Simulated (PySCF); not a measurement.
## Substituent chemical shifts

Parent skeleton `[CH3:1][SiH:2]([OH:3])[SiH2:4][SH:5]`; one hydrogen on atom 1 is replaced by X. Hydrogens on one atom are averaged.

PySCF calculation with PBE0/pcSseg-1 with gauge-including orbitals and GFN2-xTB geometry; isolated molecule, non-relativistic, one conformer.

Shifts are taken against calculated references (same method and geometry level): TMS for ¹³C (σref 186.93) and ²⁹Si (σref 349.16) and ¹H (σref 31.72); ¹⁷O (σref 336.08) vs H2O; ³³S (σref 503.73) against CS2.

Known members:
| X | C1 | Si2 | O3 | Si4 | S5 | H(C1) | H(Si2) | H(Si4) | H(S5) |
| --- | --- | --- | --- | --- | --- | --- | --- | --- | --- |
| SO3H | 46.5 | -9.0 | 11.2 | -81.4 | -253.6 | 3.17 | 5.63 | 5.06 | -0.48 |
| COCH3 | 35.8 | -17.7 | 13.1 | -70.9 | -293.6 | 2.47 | 5.64 | 4.83 | -0.05 |
| C(S)CH3 | 56.0 | 5.3 | 15.8 | -72.6 | -299.3 | 3.36 | 5.50 | 4.82 | -0.72 |
| CH2SiH3 | 18.4 | 5.5 | 31.0 | -68.7 | -296.8 | 1.09 | 5.53 | 4.89 | -0.28 |
| nPr | 23.9 | -8.8 | 21.9 | -66.1 | -309.4 | 0.99 | 5.13 | 4.57 | -0.38 |

Four more derivatives gave (δ, ppm):
```
compound    C1    Si2    O3    Si4      S5  H(C1)  H(Si2)  H(Si4)  H(S5)
       1  63.4  -15.3  33.6  -69.8  -295.2   3.94    5.39    4.85  -0.17
       2   9.7   -8.1  12.9  -66.7  -298.0   1.84    5.46    4.90  -0.29
       3  25.9  -12.6  19.6  -65.5  -298.1   2.16    5.48    4.98  -0.19
       4  33.3    1.9  19.7  -68.8  -289.5   0.99    5.81    4.98  -0.12
```

Task: Their substituents are COOH, OCHO, iPr, propynyl. Which is which?

Result: 1: X = OCHO (O=COC[Si@H](O)[SiH2]S); 2: X = propynyl (CC#CC[Si@@H](O)[SiH2]S); 3: X = COOH (O=C(O)C[Si@H](O)[SiH2]S); 4: X = iPr (CC(C)C[Si@@H](O)[SiH2]S).

Unscaled 17O shifts of doubly bonded oxygen tend to come out too high, by tens of ppm or more. Experimental scales use liquid or dissolved standards, which lie at an offset from isolated H2O (liquid H2O: subtract about 36 ppm).

Run times: 9 timed runs behind this (PBE0/pcSseg-1 NMR shielding; inputs of 16 to 22 atoms) needed 65 to 98 s of wall time each (median 89 s), on one thread of Arm Neoverse N1. The hosts were shared, so the times are rough.
